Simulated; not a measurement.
Q: All-electron atom: Fm III in [Rn] 5f12. All-electron calculation, Dirac Kohn-Sham, BLYP, spin-unpolarised, spherical densities, point nucleus; open shells are shared between the two j in proportion to 2j + 1. Program: a radial shooting solver on a logarithmic mesh with Libxc functionals. Some entries of the table are withheld. Estimate them.

orbital,occ.,eigenvalue (Ry),r(max) (bohr)
1s1/2,2,-10480.39,0.006885
2s1/2,2,-2022.858,0.04243
2p1/2,2,-1954.443,0.02950
2p3/2,4,-1523.906,0.03955
3s1/2,2,-524.3976,0.1205
3p1/2,2,-493.5451,0.1110
3p3/2,4,-392.1673,0.1307
3d3/2,4,-345.4660,0.09983
3d5/2,6,-326.0293,0.1049
4s1/2,2,-140.4999,0.2672
4p1/2,2,-126.3151,0.2626
4p3/2,4,-98.79368,0.2999
4d3/2,4,-76.91921,0.2864
4d5/2,6,-72.04488,0.2967
4f5/2,6,-43.21461,0.2476
4f7/2,8,-41.86087,0.2520
5s1/2,2,-33.03056,0.5435
5p1/2,2,(1),0.5549
5p3/2,4,(2),0.6292
5d3/2,4,-11.67412,0.6658
5d5/2,6,-10.62245,0.6891
6s1/2,2,-5.46367,(3)
6p1/2,2,-3.74470,1.238
6p3/2,4,-2.66163,1.460
5f5/2,5.14286,-1.50101,0.8180
5f7/2,6.85714,-1.35645,0.8358

A: 
(1) 5p1/2 eigenvalue (Ry): -27.20252
(2) 5p3/2 eigenvalue (Ry): -20.06835
(3) 6s1/2 r(max) (bohr): 1.141

Time and hardware: the calculation behind this took 0.31 s of wall time on one thread (processor not recorded).
